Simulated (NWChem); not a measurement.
CH₃NO₂Si; SMILES O[Si@H]1N=CO1

```xyz
8

O     -0.0312    -1.8573    -0.4369
Si     0.0261    -0.4549     0.4034
N      1.1247     0.8500    -0.0770
C      0.0329     1.4965    -0.2753
O     -1.1151     0.7878    -0.0813
H      0.1283    -1.8311    -1.3860
H     -0.0930    -0.8130     1.8278
H     -0.0824     2.5519    -0.5703
```
Atoms are numbered in this order, from 1.

All runs: NWChem. Pople sets run with spherical d functions. Geometry: optimised at PBE0/def2-SVP. GIAO values for the isolated, static molecule; σ is the absolute isotropic shielding, δ = σ(reference) − σ with the isolated reference molecule computed at the same levels (13C: tetramethylsilane, 1H: tetramethylsilane, 15N: ammonia, 17O: water, 29Si: tetramethylsilane).

Task: Predict the results for B3LYP/6-31G*. Quantities: δ O1 (ppm); δ Si2 (ppm); δ N3 (ppm); δ C4 (ppm); δ H6 (ppm); δ H7 (ppm); δ H8 (ppm).

Result: The δ O1 (ppm) comes out as 63.9. The δ Si2 (ppm) comes out as 8.0, the δ N3 (ppm) comes out as 250.2 and the δ C4 (ppm) is 164.3. The δ H6 (ppm) is 2.90. The δ H7 (ppm) is 5.44. The δ H8 (ppm) is 7.80.
